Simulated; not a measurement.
Reaction (substitution at a C–N bond): `CBC(C)N` + HCl → `CBC(C)Cl` + NH₃

Computed with an electronic-structure code on PBE0-D4/def2-TZVP structures; ΔE is electronic, products minus reactants. CBS: MP2 limit from def2 TZ/QZ plus the TZ coupled-cluster correction, frozen cores. This one scheme is used for every species. Functionals use def2-TZVPP. One conformer a species, not always the lowest. Close contacts that the SMILES don't draw, and that count in the energies: Cl···B 2.30 Å in `CBC(C)Cl`.

```tsv
level	ΔE (eV)
r2SCAN	-0.36
HF/def2-QZVPP	-0.16
```

**Question.** What does CCSD(T)/CBS give? (Best estimate.)

**Answer.** Computed: -0.32 eV. The listed levels differ from it by -0.04, 0.16 eV.

Largest T1 diagnostic among the species: 0.010.

From PBE to PBE0 (25 % exact exchange), in def2-TZVPP and without D4, ΔE moves by +0.05 eV. In def2-TZVPP, CCSD(T) changes the Hartree–Fock value by −0.13 eV (the triples alone add −0.05 eV) and MP2 changes it by −0.18 eV.

CCSD(T)/CBS has its own doubt, a few kJ/mol and more with outer-core shells, so smaller differences from it don't rank the levels.

Wall-clock times of runs on species here (2 to 15 atoms): PBE0-D4/def2-TZVPP single point (4 runs), 0.2 to 5.5 s each; CCSD(T)/def2-TZVPP single point (4 runs), 0.25 s to 15 min each. They ran on 2 to 4 threads of various AMD EPYC and Arm Neoverse processors (where recorded). Some hosts were shared, and the program was a development build.
